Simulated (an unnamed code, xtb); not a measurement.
Ranking isomers of C5H3Cl2F

4 gas-phase structures of C5H3Cl2F, from a drawn sample of its isomers (lower ones may exist). Each was relaxed with GFN2-xTB:

A. `FCC#C/C(Cl)=C\Cl`, a singlet
B. `CC#C/C(Cl)=C(/F)Cl`, a singlet
C. `F/C(Cl)=C1\CC=C1Cl`, a singlet
D. `C=CC#CC(F)(Cl)Cl`, a singlet

**Question.** Make a reasoned guess at their ranking by r2SCAN-D4/def2-SVP single-point energy.

**Answer.** Calculated order at r2SCAN-D4/def2-SVP: C (0.0), B (7.8), A (15.1), D (15.7) kcal/mol. Less than 1 kcal/mol parts A and D, so the order within that pair means little.

Energies above the lowest of each column, in kcal/mol; the last columns are at B3LYP/def2-SVP geometries:

| structure | GFN2-xTB | HF/STO-3G | r2SCAN-D4/def2-SVP | B3LYP/def2-SVP | CCSD(T)/def2-SVP + ΔMP2/def2-TZVPP |
| --- | --- | --- | --- | --- | --- |
| C | 0.0 | 0.0 | 0.0 | 0.0 | 0.0 |
| B | 7.1 | 8.0 | 7.8 | 4.0 | 5.2 |
| A | 10.9 | 18.6 | 15.1 | 9.5 | 7.9 |
| D | 20.2 | 19.1 | 15.7 | 11.2 | 11.0 |

Every level run on C puts it lowest or level with the lowest. B keeps a small imaginary mode. A keeps a small imaginary mode. ΔMP2 is the change of the MP2 energy from the smaller to the larger basis.

Over these structures GFN2-xTB departs from r2SCAN-D4/def2-SVP by 2.4 kcal/mol on average once a common shift is removed. The r2SCAN-D4/def2-SVP energy: about 1.9 s on a shared host (unnamed code).
